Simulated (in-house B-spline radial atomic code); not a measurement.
Spin-orbit splittings of orbital energies (j = l + 1/2 less j = l - 1/2) and ratios of mean radii (lower j over upper j) along the 84-electron series, configuration [Xe] 4f14 5d10 5f4 6s2. Computed with a radial B-spline atomic code at the basis-set limit: Dirac-Hartree-Fock, average of the configuration, finite nuclei.

For ions that NIST doesn't list, the configuration is carried over from the isoelectronic series.

| ion | Z | splitting of 5f (eV) | radius ratio of 5f | splitting of 5p (eV) | radius ratio of 5p | splitting of 5d (eV) | radius ratio of 5d |
| --- | --- | --- | --- | --- | --- | --- | --- |
| Es15+ | 99 | 2.5527 | 0.98672 | 94.504 | 0.89341 | 14.885 | 0.96882 |
| Fm16+ | 100 | ? | ? | ? | ? | ? | ? |
| Md17+ | 101 | 3.2177 | 0.98658 | 109.25 | 0.88972 | 17.271 | 0.96843 |
| No18+ | 102 | 3.5799 | 0.98649 | 117.33 | 0.88776 | 18.558 | 0.9682 |
| Lr19+ | 103 | ? | ? | ? | ? | ? | ? |
| Rf20+ | 104 | 4.367 | 0.98628 | 135 | 0.88362 | 21.33 | 0.96767 |
| Db21+ | 105 | 4.7931 | 0.98616 | 144.66 | 0.88142 | 22.819 | 0.96737 |
| Sg22+ | 106 | 5.242 | 0.98604 | 154.91 | 0.87914 | 24.378 | 0.96706 |
| Bh23+ | 107 | 5.7143 | 0.9859 | 165.78 | 0.87678 | 26.012 | 0.96673 |
| Hs24+ | 108 | ? | ? | ? | ? | ? | ? |
| Mt25+ | 109 | 6.7318 | 0.98561 | 189.53 | 0.87179 | 29.507 | 0.96603 |
| Ds26+ | 110 | 7.2785 | 0.98546 | 202.49 | 0.86916 | 31.373 | 0.96565 |
| Rg27+ | 111 | 7.8513 | 0.9853 | 216.24 | 0.86644 | 33.321 | 0.96527 |
| Cn28+ | 112 | 8.4512 | 0.98513 | 230.82 | 0.86362 | 35.353 | 0.96487 |
| Fl30+ | 114 | 9.7348 | 0.98478 | 262.66 | 0.85768 | 39.679 | 0.96403 |
| Mc31+ | 115 | 10.42 | 0.98459 | 280.05 | 0.85454 | 41.977 | 0.96359 |
| Lv32+ | 116 | 11.135 | 0.9844 | 298.49 | 0.8513 | 44.368 | 0.96314 |
| Ts33+ | 117 | 11.881 | 0.98421 | 318.05 | 0.84795 | 46.855 | 0.96268 |
| Og34+ | 118 | 12.658 | 0.98401 | 338.81 | 0.84447 | 49.44 | 0.96221 |

Task: Fill in the row of Fm16+.

Result: splitting of 5f (eV): 2.8755; radius ratio of 5f: 0.98665; splitting of 5p (eV): 101.65; radius ratio of 5p: 0.89161; splitting of 5d (eV): 16.048; radius ratio of 5d: 0.96864.

Task: Fill in the row of Lr19+.

Result: splitting of 5f (eV): 3.9628; radius ratio of 5f: 0.98639; splitting of 5p (eV): 125.9; radius ratio of 5p: 0.88573; splitting of 5d (eV): 19.91; radius ratio of 5d: 0.96794.

Task: Fill in the row of Hs24+.

Result: splitting of 5f (eV): 6.2106; radius ratio of 5f: 0.98576; splitting of 5p (eV): 177.31; radius ratio of 5p: 0.87432; splitting of 5d (eV): 27.72; radius ratio of 5d: 0.96639.

Task: With what power of Z does the column «splitting of 5f (eV)» change over this range?

Result: A fit of the logarithm of its size against log Z from Z = 99 to 118 has slope 8.99. An unscreened hydrogenic electron would give 4 at low Z; screening makes the apparent power larger near the neutral end, and relativity raises it again at high Z.

Run times: 19 timed runs behind this needed 0.81 to 2.4 s of wall time each (median 1.5 s), on one thread (processor not recorded).
